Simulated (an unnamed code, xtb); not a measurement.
One start, two levels: H6S2Si2, drawn as S[SiH2][SiH2]S.

```xyz
10

Si     0.6628    -0.9553     0.7988
Si     0.4063     0.7490    -0.6206
S     -1.5402     1.6115    -0.3518
S     -0.8321    -2.4433     0.4023
H      1.9992    -1.5423     0.6216
H      0.5164    -0.4680     2.1783
H      0.5394     0.2592    -2.0004
H      1.4348     1.7660    -0.3563
H     -1.3097     2.5676    -1.3582
H     -1.8767    -1.5441     0.6863
```
Charge 0, spin multiplicity 1.

With GFN2-xTB (xtb 6.7.1) the first stationary point (very flat minimum (lowest mode 11 cm⁻¹; its symmetry is not resolved)) lies 6.73 kcal/mol below the start; the intended bonds are there; point group C1.

Question: What does PBE0/def2-TZVP, restricted in the unnamed code give from the same start?

Answer: The same connectivity: the first stationary point (minimum) lies 5.02 kcal/mol below the start; the intended bonds are there; point group C1.
Bond lengths (Å): Si1–Si2 2.341, Si1–S4 2.141, Si1–H5 1.486, Si1–H6 1.489, Si2–S3 2.149, Si2–H7 1.486, Si2–H8 1.489, S3–H9 1.343, S4–H10 1.345; angles (°): Si2–Si1–S4 109.2, Si2–Si1–H5 111.1, Si2–Si1–H6 110.1, S4–Si1–H5 105.6, S4–Si1–H6 112.2, H5–Si1–H6 108.5, Si1–Si2–S3 104.9, Si1–Si2–H7 110.4, Si1–Si2–H8 112.0, S3–Si2–H7 109.6, S3–Si2–H8 111.3, H7–Si2–H8 108.5, Si2–S3–H9 95.5, Si1–S4–H10 94.2. PBE0: Another start of this set ends 15.0 kcal/mol lower at this level ([SiH3]S[SiH2]S; C1). Bonds are judged by distance (1.2 times the sum of covalent radii, 1.32 for bridging hydrogen, 1.5 where pieces are held stiffly; atoms across a flat four-ring of two O, N, S or halogen bridges, and doubly bridged s-block atoms, are not joined).
